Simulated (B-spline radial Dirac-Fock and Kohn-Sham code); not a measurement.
Model: multi-electron Dirac-Fock with separately optimised hole states, Breit and Lamb-shift corrections added in first order. Program: a radial atomic solver. Correlation energy is missing from these numbers.

Q: An atom or ion in its tabulated ground configuration has these computed binding energies (the last is its least bound level). Which is it?

```
level  binding energy (eV)
   1s              12721.9
   2s               1723.8
2p1/2               1540.3
2p3/2               1499.3
3p3/2                227.0
3d3/2                117.5
   4s                65.56
```

A: Se⁴⁺: Z = 34 with 30 electrons, [Ar] 3d10 4s2. The hydrogen-like estimate √(E/Ry) = 30.6 for the K level lies 3.4 below Z; the outermost level, at 65.56 eV, fixes the charge.

Q: An atom or ion in its tabulated ground configuration has these computed binding energies (the last is its least bound level). Which is it?

| level | binding energy (eV) |
| --- | --- |
| 1s | 48889.4 |
| 2s | 9735.2 |
| 2p1/2 | 9320.8 |
| 2p3/2 | 8718.0 |
| 3p1/2 | 3307.5 |
| 3p3/2 | 3168.2 |
| 3d | 2900.3 |

A: Sm³⁹⁺: Z = 62 with 23 electrons, [Ar] 3d5. The hydrogen-like estimate √(E/Ry) = 59.9 for the K level lies 2.1 below Z (screening lowers it, relativity raises it); the outermost level, at 2900.3 eV, fixes the charge.

Q: Identify the element and charge state from the binding energies below (tabulated ground configuration; the least bound level is included).

```
level  binding energy (eV)
    K               1568.1
   L1                128.0
   L2                80.99
   L3                80.58
   M1                10.14
 M2,3                 5.49
```

A: Al: Z = 13 with 13 electrons, [Ne] 3s2 3p1. The hydrogen-like estimate √(E/Ry) = 10.7 for the K level lies 2.3 below Z; the outermost level, at 5.49 eV, fixes the charge.

Q: Identify the element and charge state from the binding energies below (tabulated ground configuration; the least bound level is included).

| level | binding energy (eV) |
| --- | --- |
| 1s | 98963.2 |
| 2s | 20661.3 |
| 2p3/2 | 17380.6 |
| 3s | 7314.9 |
| 3p1/2 | 7007.6 |
| 3d3/2 | 5920.8 |
| 4s | 3573.2 |

A: At⁵⁵⁺: Z = 85 with 30 electrons, [Ar] 3d10 4s2. The hydrogen-like estimate √(E/Ry) = 85.3 for the K level lies 0.3 above Z (screening lowers it, relativity raises it); the outermost level, at 3573.2 eV, fixes the charge.

Q: An atom or ion in its tabulated ground configuration has these computed binding energies (the last is its least bound level). Which is it?

```
level  binding energy (eV)
   1s              18074.6
   2s               2615.2
2p1/2               2385.5
3d3/2                257.7
3d5/2                255.3
   4s                124.1
   4p                96.54
```

A: Zr⁵⁺: Z = 40 with 35 electrons, [Ar] 3d10 4s2 4p5. The hydrogen-like estimate √(E/Ry) = 36.4 for the K level lies 3.6 below Z; the outermost level, at 96.54 eV, fixes the charge.
